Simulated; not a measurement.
Reactions of `C=C([SiH3])NBF`.

Computed with an electronic-structure code on PBE0-D4/def2-TZVP structures; ΔE is electronic, products minus reactants. CCSD(T)/CBS adds triple-zeta CCSD(T) − MP2 to the extrapolated MP2 energy (def2 sets, frozen cores). This one scheme is used for every species. Functionals use def2-TZVPP. Elements past krypton have def2 core potentials. For Se, Te outer-core shells are correlated without core-valence functions, which leaves a few kJ/mol of doubt a bond. Scalar relativity is left out up to krypton. One conformer a species, not always the lowest. Close contacts that the SMILES don't draw, and that count in the energies: F···Al 2.04 Å in `[OH][AlH][S]BF`.

| reaction | MP2/CBS(def2) (kJ/mol) | B2PLYP (kJ/mol) | ωB97X-V (kJ/mol) | CCSD(T)/CBS(def2) (kJ/mol) |
| --- | --- | --- | --- | --- |
| `C=C([SiH3])NBF` + H₂ → `BF` + `C=C(N)[SiH3]` | 124 | 115 | 116 | 120 |
| `C=C([SiH3])NBF` + `OC=S` → `C=C([SiH3])OC=S` + `NBF` | 21 | 17 | 19 | 20 |
| `C=C([SiH3])NBF` + `C[Te]C` → `C[Te]BF` + `C=C([SiH3])NC` | 122 | 119 | 116 | 121 |
| `C=C([SiH3])NBF` + `[OH][AlH][SH]` → `[OH][AlH][S]BF` + `C=C(N)[SiH3]` | 39 | 50 | 45 | 44 |
| `C=C([SiH3])NBF` + CH₃NH₂ → `NBF` + `C=C([SiH3])NC` | -11 | -11 | -11 | -8 |
| `C=C([SiH3])NBF` + NH₃ → `C=C(N)[SiH3]` + `NBF` | 4 | -2 | 0 | 4 |
| `C=C([SiH3])NBF` + `C#C[SeH]` → `C#C[Se]BF` + `C=C(N)[SiH3]` | 61 | 65 | 66 | 65 |
| `C=C([SiH3])NBF` + `C[Si](Cl)(Cl)Cl` → `FB[Si](Cl)(Cl)Cl` + `C=C([SiH3])NC` | 264 | 253 | 247 | 255 |

Largest T1 diagnostic: 0.018, for `OC=S`.

Wall times of runs on species here (2 to 14 atoms): PBE0-D4/def2-TZVPP single point (18 runs), 0.05 to 5.5 s each; wB97X-V/def2-TZVPP single point (18 runs), 0.15 to 15 s each; PBE0-D4/def2-TZVP vibrational analysis (15 runs), 0.15 s to 3.5 min each; CCSD(T)/def2-TZVPP single point (18 runs), 0.1 s to 17 min each. They ran on 2 to 4 threads of various AMD EPYC, Arm Neoverse and Intel Xeon processors (where recorded). Some hosts were shared, and the program was a development build.
